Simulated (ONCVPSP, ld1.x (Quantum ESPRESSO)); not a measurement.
# Hardness and transferability of assorted potentials

Generated with ld1.x 7.5 (TM, RRKJ, ultrasoft, PAW), atompaw 4.2 or ONCVPSP 4.0.1. The cutoff is in Ry: for ld1.x and atompaw files where the sum of valence levels is converged to 10 mRy in a Bessel basis, for ONCV files where the hardest occupied wave has 1 mHa per electron of residual kinetic energy. The error is the largest all-electron minus pseudo excitation energy over each file’s own test configurations (ionisations up to +4, promotions, holes and added fractions of an electron), all of which were solved. The labels leave out finer settings (local radius, basis sizes, second energies), which also bear on the numbers. Spin-polarised tests are not counted. The rows are a selection from randomly drawn settings: files with unsolved tests, undetermined cutoffs or missed reference levels are left out.

A true bound ghost makes a file unfit for plane-wave use even where its test errors are small: the radial tests pick states by their node count and pass the ghost by.

```csv
element,potential,cutoff (Ry),largest error (meV),bound ghosts
Be,"TM, PBEsol, scalar-relativistic, rc 1.25/3.55/3.00 (spd), local smoothed, core correction no, reference 2s2 2p0",35,-85,none
F,"ONCV, PBE, scalar-relativistic, rc 0.60/1.15/1.34 (spd), local smoothed, core correction yes, reference 2s2 2p5, qcut 13.1/12.2/9.3, projectors 1/2/1",112,+397,none
Ni,"PAW, BLYP, scalar-relativistic, rc 2.20/1.20/1.70 (spd), local smoothed, core correction yes, reference 3p6 3d8 4s1.75 4p0",60,-53,none
W,"PAW, LDA (PZ), scalar-relativistic, rc 3.00/2.20/2.80 (spd), local smoothed, core correction yes, reference 5p6 5d4 6s1 6p1",25,-9.0,none
Pt,"ultrasoft, PBE, scalar-relativistic, rc 2.30/2.25/2.20 (spd), local smoothed, core correction no, reference 5p6 5d9 6s1 6p0",25,+34,none
Bi,"TM, PBEsol, fully relativistic, rc 1.50/2.50/2.55 (spd), local d, core correction no, reference 6s2 6p3",50,-65,"s, p1/2, p3/2"
Po,"ultrasoft, PBEsol, scalar-relativistic, rc 2.10/2.55 (sp), local smoothed, core correction yes, reference 6s1.75 6p4.25",8,-484,none
At,"ONCV, PBE, scalar-relativistic, rc 1.35/1.15/1.35 (spd), local smoothed, core correction no, reference 5s2 5p6 5d10 6s1 6p6, qcut 9.8/12.8/14, projectors 3/2/1",126,-392,none
```

Task: Fill in the row for Cu: PAW, PBE, scalar-relativistic, rc 2.40/2.20/1.15/1.80 (spdf), local smoothed, core correction yes, reference 3d10 4s0 4p1.

Result: cutoff 110 Ry, largest error -98 meV, bound ghosts: none.

Time and hardware: 9 timed runs behind this needed 0.5 to 7.5 s of wall time each (median 2.5 s), on one thread (processor not recorded).
